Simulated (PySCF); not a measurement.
Ge(H)2(Cl)(vinyl) (C2H5ClGe), SMILES C=[CH][GeH2][Cl]. Heavy atoms are numbered as in [GeH2:1]([Cl:2])[CH:3]=[CH2:4]. Hydrogens are named by the atom that carries them.

The structure is a stationary point at r2SCAN-D4/def2-SVP. The structure was generated by enumeration, and PubChem lists no compound with its InChIKey, so it may never have been made. One conformer was computed; it need not be the lowest.

All values below come from PBE/def2-TZVP (PySCF).

Atomic charges (e), one atom of each kind:

```
atom        meta-Löwdin  Mulliken
----------  -----------  --------
Ge1 (GeH2)         0.55      0.33
Cl2               -0.31     -0.31
C3 (CH)           -0.31       ___
C4 (CH2)          -0.22       ___
H on Ge1          -0.05      0.01
H on C3            0.13       ___
H on C4            0.13      0.12
```

Question: Complete the blanks. (An estimate is asked for; the answer gives what the named calculation found.)

Answer: 
- C3 (CH), Mulliken: -0.21
- C4 (CH2), Mulliken: -0.22
- H on C3, Mulliken: 0.12
